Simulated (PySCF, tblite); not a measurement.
Isomers of C3H10N2Si2, one GFN2-xTB conformer each. Single-point energies are computed at PBE0/pcSseg-1 (PySCF, gas phase, no added dispersion term), electronic only.

**Question.** Rank them by PBE0/pcSseg-1 energy, lowest first (kJ/mol).
A. `[CH2:1]=[C:2]([CH3:3])[SiH:4]1[NH:5][SiH2:6][NH:7]1` with C1–C2–Si4–N5 -130°
B. `[CH2:1]=[CH:2][CH2:3][N:4]1[SiH2:5][NH:6][SiH2:7]1` with C1–C2–C3–N4 120°, C2–C3–N4–Si5 85°
C. `[CH2:1]=[CH:2][Si@@H:3]1[NH:4][SiH2:5][N:6]1[CH3:7]` with C1–C2–Si3–N4 -139°

**Answer.** A (0.0), C (45.6), B (84.4).

As drawn, the lowest has an Si–C bond, which the highest lacks. GFN2-xTB itself gives, in the same order: 25.8, 44.6, 0.0. GFN2-xTB puts C=CCN1[SiH2]N[SiH2]1 lowest instead; measured from each level's own lowest isomer, the values differ by up to 84.4 kJ/mol (C=CCN1[SiH2]N[SiH2]1: 0.0 against 84.4).

**Question.** Which frontier levels, dipoles and rotational constants go with these structures?

**Answer.** 
```csv
SMILES,"HOMO (eV, PBE0/pcSseg-1)",LUMO (eV),dipole (D),"A, B, C (MHz)"
C=C(C)[SiH]1N[SiH2]N1,-6.84,-0.50,0.28,"3954, 1130, 1055"
C=C[Si@@H]1N[SiH2]N1C,-6.31,-0.74,0.51,"3114, 1273, 999.0"
C=CCN1[SiH2]N[SiH2]1,-6.52,-0.35,0.48,"3272, 1204, 993.2"
```

**Question.** What happens when harmonic zero-point energies from GFN2-xTB frequencies are added?

**Answer.** 
| SMILES | ZPE (kJ/mol) | electronic (kJ/mol) | with ZPE (kJ/mol) |
| --- | --- | --- | --- |
| C=C(C)[SiH]1N[SiH2]N1 | 326.7 | 0.0 | 0.0 |
| C=C[Si@@H]1N[SiH2]N1C | 325.7 | 45.6 | 44.6 |
| C=CCN1[SiH2]N[SiH2]1 | 322.1 | 84.4 | 79.8 |

The zero-point energies span 4.6 kJ/mol. The order is unchanged.

Wall time of the runs with 17 atoms in the input: PBE0/pcSseg-1 NMR shielding in PySCF (3 runs), 32 s to 2.9 min each. They ran on one thread of various Arm Neoverse and Intel Xeon processors. The hosts were shared with other jobs.
